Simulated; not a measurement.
Fl I, configuration [Rn] 5f14 6d10 7s2 7p2 (a chosen configuration; the ground configuration is not known).

Method: Dirac Kohn-Sham, PBE, spin-unpolarised, spherical densities, point nucleus; open shells are shared between the two j in proportion to 2j + 1; computed with a radial shooting solver on a logarithmic mesh with Libxc functionals.

Energy parts (hartree):
total: -49961.3897
kinetic: 75266.3920
electron-nucleus: -142125.7600
Hartree: 17631.9025
exchange-correlation: -733.9241

Orbitals (lengths in bohr, moments of r in powers of bohr; r(90%) holds 90 % of the orbital's charge):
| orbital | occ. | eigenvalue (hartree) | r(90%) | <r^2> |
|---|---|---|---|---|
| 1s1/2 | 2 | -7459.241 | 0.0180 | 0.0001293 |
| 2s1/2 | 2 | -1530.223 | 0.0626 | 0.001835 |
| 2p1/2 | 2 | -1481.521 | 0.0527 | 0.001181 |
| 2p3/2 | 4 | -1036.575 | 0.0713 | 0.002336 |
| 3s1/2 | 2 | -411.3127 | 0.153 | 0.01225 |
| 3p1/2 | 2 | -390.0860 | 0.146 | 0.01074 |
| 3p3/2 | 4 | -282.0469 | 0.180 | 0.01675 |
| 3d3/2 | 4 | -253.1513 | 0.159 | 0.01223 |
| 3d5/2 | 6 | -235.3131 | 0.167 | 0.01373 |
| 4s1/2 | 2 | -118.5403 | 0.317 | 0.05522 |
| 4p1/2 | 2 | -108.6059 | 0.315 | 0.05376 |
| 4p3/2 | 4 | -77.64159 | 0.377 | 0.07784 |
| 4d3/2 | 4 | -63.53246 | 0.373 | 0.07362 |
| 4d5/2 | 6 | -58.68473 | 0.389 | 0.08034 |
| 4f5/2 | 6 | -40.19471 | 0.370 | 0.06835 |
| 4f7/2 | 8 | -38.76035 | 0.377 | 0.07128 |
| 5s1/2 | 2 | -31.34461 | 0.613 | 0.2125 |
| 5p1/2 | 2 | -26.97405 | 0.628 | 0.2210 |
| 5p3/2 | 4 | -18.00162 | 0.750 | 0.3158 |
| 5d3/2 | 4 | -12.02535 | 0.804 | 0.3535 |
| 5d5/2 | 6 | -10.78468 | 0.840 | 0.3859 |
| 5f5/2 | 6 | -3.69802 | 1.000 | 0.5157 |
| 5f7/2 | 8 | -3.42764 | 1.02 | 0.5405 |
| 6s1/2 | 2 | -5.98628 | 1.24 | 0.8641 |
| 6p1/2 | 2 | -4.39932 | 1.33 | 0.9855 |
| 6p3/2 | 4 | -2.45075 | 1.66 | 1.526 |
| 6d3/2 | 4 | -0.71310 | 2.21 | 2.543 |
| 6d5/2 | 6 | -0.55505 | 2.40 | 2.964 |
| 7s1/2 | 2 | -0.57163 | 3.13 | 5.253 |
| 7p1/2 | 0.666667 | -0.24405 | 4.06 | 8.393 |
| 7p3/2 | 1.33333 | -0.09209 | 6.22 | 18.94 |

The highest occupied level is 7p3/2 at -2.506 eV. Summed over all electrons, <r^2> = 94.94 bohr^2, which gives a Langevin (diamagnetic) susceptibility term of -75.2 x 10^-6 cm^3/mol.

The run behind this took 0.24 s (wall time) on one thread (processor not recorded).
